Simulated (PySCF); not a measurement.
**Steps of a relaxation of [RaO(OH)]−**

[RaO(OH)]− (singlet). PySCF 2.14.0, RKS PBE0, Ra CRENBL with ECP78, O def2-SVP, H def2-SVP; non-relativistic Hamiltonian with scalar-relativistic core potentials where named; density fitting; no spin-orbit coupling. Origin of the start: template. Columns: position (Å) and force (eV/Å). Energies are counted from the last step; some of the 23 steps are shown. Forces carry noise of the integration grid, about 0.01 to 0.03 eV/Å.

Run from Python with OMP_NUM_THREADS=2. Where DIIS fails, smearing, a level shift and second-order steps follow.
It took 27 s on 2 threads of Intel(R) Xeon(R) 6975P-C (Granite Rapids) (shared host), from the converged density of the start.

```xyz
4
step 0  E = 0.482 eV
Ra    0.0349   -0.0003   -0.1198    -2.08   -0.02   -1.77
O     1.9464   -0.0003    0.7357     2.33    0.01    1.44
O    -2.2382   -0.0003    0.8975    -0.48    0.05    0.15
H    -3.1978    0.0902    0.9566     0.23   -0.04    0.19
```

```xyz
4
step 7  E = 0.099 eV
Ra   -0.0225   -0.0277   -0.4704     0.21   -0.02   -0.19
O     1.6319    0.0189    1.0121     0.10    0.00    0.11
O    -2.1335    0.0111    0.6939    -0.70    0.06    0.13
H    -2.9306    0.0869    1.2343     0.39   -0.05   -0.06
```

```xyz
4
step 15  E = 0.010 eV
Ra   -0.0277   -0.0436   -0.5217     0.04    0.02   -0.02
O     1.4863    0.0324    1.1083    -0.03   -0.02    0.01
O    -2.2618    0.0246    0.5003    -0.15    0.01    0.18
H    -2.6514    0.0758    1.3830     0.15   -0.01   -0.18
```

Question: Where does the relaxation end?

Answer: It converges at step 22 in Cs:
```xyz
4
step 22  E = 0
Ra   -0.0528   -0.0448   -0.5638
O     1.3337    0.0364    1.1682
O    -2.2976    0.0208    0.4569
H    -2.4380    0.0768    1.4086
```

Question: How did the contacts change?

Answer: 
| contact | start (Å) | end (Å) |
| --- | --- | --- |
| Ra1–O2 (O) | 2.094 | 2.220 |
| Ra1–O3 (OH) | 2.490 | 2.467 |
